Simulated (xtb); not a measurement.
C2H6ClGa, singlet, geometry from GFN2-xTB (such geometries of metal compounds can be far from the true shape), atoms displaced at random by about 0.06 Å a coordinate; GFN2-xTB (xtb).

Starting point, a job that works:

Input for xtb:
```
$ xtb mol.xyz --gfn 2 --chrg 0 --uhf 0 --opt --json

# file mol.xyz
10

Ga    -0.20737477     0.20914530    -0.10650948
C     -1.87371795    -1.28224340    -0.34312020
H     -1.47423849    -2.11998767    -0.77355838
H     -2.76191959    -0.77583354    -0.74840922
H     -2.13214883    -1.48988860     0.81847820
C     -0.10834153     1.98933340    -0.81262017
H      0.71515158     2.13765489    -1.51397814
H      0.16375037     2.66979281    -0.08790614
H     -1.00598210     2.35903710    -1.40267584
Cl     1.35667041    -0.53426983     0.82023243
```

It converges to -13.12705 Eh.

Edit:
```diff
-$ xtb mol.xyz --gfn 2 --chrg 0 --uhf 0 --opt --json
+$ xtb mol.xyz --gfn 3 --chrg 0 --uhf 0 --opt --json
```

### Question
What does the program do after this edit?

### Answer
--gfn 3 names no method. The program accepts it and gives the same energy as the correct input, -13.12705 Eh, so here the slip does no harm.

Edit:
```diff
-$ xtb mol.xyz --gfn 2 --chrg 0 --uhf 0 --opt --json
+$ xtb mol.xyz --gfn 2 --chrg 0 --uhf 0 --opt --cycles 2 --json
```

### Question
What does the program do after this edit?

### Answer
--cycles 2 stops the optimiser early. The run doesn't converge: `*** FAILED TO CONVERGE GEOMETRY OPTIMIZATION IN 2 ITERATIONS ***`.

Edit:
```diff
-$ xtb mol.xyz --gfn 2 --chrg 0 --uhf 0 --opt --json
+$ xtb mol.xyz --gfn 2 --chrg 0 --uhf 0 --opt --optimise --json
```

### Question
What does the program do after this edit?

### Answer
An option is misspelt. The program ignores the option; the run is otherwise unchanged.
